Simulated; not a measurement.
System: SiHSI, charge 0, singlet. A triplet may lie lower; no result for it is given here. SiHSI (SMILES S[Si]I).
B3LYP-D3(BJ)/def2-TZVP minimum from the program:
```xyz
4

Si    -0.6441     0.5964     1.3053
I      0.8155    -0.6418    -0.3178
S     -1.9686     1.4723    -0.1390
H     -2.7077     2.1086     0.7919
```

Total energies in def2-TZVPP, 18 correlated electrons, 19 frozen orbitals. Open shells are spin-unrestricted; no spin-orbit coupling. Cores are frozen in correlated methods (noble-gas shells, and filled d and f shells in the p block). Past Kr the def2 sets carry scalar-relativistic core potentials. Spin-orbit terms, left out, reach several kcal/mol for Br and I, and more for heavier atoms. The restricted determinant of HISSi (S[Si]I, singlet) is unstable towards broken spin symmetry in at least one set run.

| method | program | energy (Eh) | minus CCSDT(Q) (mEh) |
|---|---|---|---|
| HF | unnamed code | -983.77067 | 479.14 |
| MP2 | unnamed code | -984.18341 | 66.39 |
| CCSD | unnamed code | -984.22338 | 26.43 |
| CCSD(T) | unnamed code | -984.24681 | 3.00 |
| CCSDT(Q) | unnamed code | -984.24980 | 0.00 |

Rough core times of the program's runs on a shared machine: CCSD(T) under 20 s, CCSDT(Q) 70 min.
